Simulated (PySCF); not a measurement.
How methods differ on the ionisation energy of Cm(54+)

Cm(54+) [Kr] 4d6 (5D) → Cm(55+) [Kr] 4d5 (6S), as a difference of total energies. All numbers are calculated (PySCF 2.14, scalar relativity by spin-free X2C-1e, in an even-tempered Gaussian basis (18 s from 7.7 bohr⁻², ratio 2.5; 14 p from 10 bohr⁻², ratio 2.5; 8 d from 10 bohr⁻², ratio 2.5; 4 f from 45 bohr⁻², ratio 2.7; 3 g from 67 bohr⁻², ratio 2.7)). The calculations carry no spin-orbit coupling.

```tsv
method	ionisation energy (eV)
UHF	3303.1
TPSS	3306.7
M06-L	3307.2
```

Spin-orbit coupling is strong in these open shells (close to jj coupling). The scalar numbers leave it out and a first-order estimate fails, so it can dominate the gap to the real levels.

Breit and QED terms and the two-electron picture change are absent.

For comparison: 3284 ± 5 eV (theoretical estimate listed by NIST; NIST Atomic Spectra Database, ionization energies).
